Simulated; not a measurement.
# Isomers

Structures of C2H5AlO, singlet, relaxed at PBE0-D4/def2-TZVP (vibrations not checked; lower isomers may exist, and structures with a doubtful reference or unclear bonds are left out). Program: an electronic-structure code. Basis: def2-TZVPP. Cores are frozen in the correlated methods. B3LYP uses VWN-RPA correlation.

Q: Rank them by CCSD(T) energy, lowest first, and give each one's height above the lowest. Links in brackets join atoms within 1.22 times the sum of their covalent radii (1.1 for two metals). (An estimate is asked for; the value comes from the calculation.)
A.
C₂H₅AlO ([CH3][CH]1[O][AlH]1)
```
9
angstrom
C 0.1567 0.8584 -1.0996
C 0.1006 -0.3810 -0.2557
O 1.0066 -0.3420 0.9216
Al -0.5871 -0.5415 1.5012
H 1.1520 0.9715 -1.5463
H -0.0530 1.7647 -0.5263
H -0.5725 0.7961 -1.9121
H 0.2865 -1.2797 -0.8489
H -1.3160 -0.6494 2.8886
```
B.
C₂H₅AlO ([OH][Al]1[CH2][CH2]1)
```
9
angstrom
O -0.3985 1.3900 -2.1500
Al -0.1083 0.4982 -0.7477
C 0.9626 -0.0490 0.7052
C -0.5086 -0.7220 0.6420
H -1.2164 1.3528 -2.6432
H 1.7774 -0.7647 0.6058
H 1.1252 0.5685 1.5874
H -0.4909 -1.8029 0.5091
H -1.1426 -0.4708 1.4914
```
C.
C₂H₅AlO ([CH2][C]([OH])[AlH2])
```
9
angstrom
C -0.3119 1.2796 -0.6558
C 0.3138 0.1399 -0.3347
O 1.4734 -0.1686 -0.9945
Al -0.5033 -0.9628 1.0507
H 0.0699 1.9574 -1.4154
H -1.2310 1.5523 -0.1522
H 1.8147 -1.0051 -0.6712
H 0.2223 -2.3215 1.4504
H -1.8481 -0.4712 1.7227
```
D.
C₂H₅AlO ([CH2][CH][AlH][OH])
```
9
angstrom
C -0.6274 0.8006 1.4955
C -0.8339 0.1609 0.3415
Al 0.6883 -0.3724 -0.7181
O 0.4176 -1.1847 -2.1840
H -1.4372 1.1309 2.1438
H 0.3752 1.0289 1.8541
H -1.8673 -0.0290 0.0545
H 2.1637 -0.0570 -0.2276
H 1.1210 -1.4782 -2.7599
```

A: The calculation gives: D (0.00 kcal/mol), B (23.59 kcal/mol), A (41.97 kcal/mol), C (50.39 kcal/mol). Heights count from the lowest.

Q: Do PBE-D4, r2SCAN-D4, PBE0-D4, B3LYP-D4, wB97M-V, HF, MP2 give the same order? (A judgement: the text doesn't fix the answer.)

A: By the calculation: All do.

No T1 diagnostic of these runs exceeds 0.016.

For scale, one of the runs: CCSD(T)/def2-TZVPP, 205 basis functions, launched by `dft run in.yaml --threads 2 --pin off --events-out ev --progress --plain --max-ram 4352MiB`. Hardware: 2 CPU threads of an Arm Neoverse V1, shared host. Wall time 72 s; peak host memory 2.6 GiB.
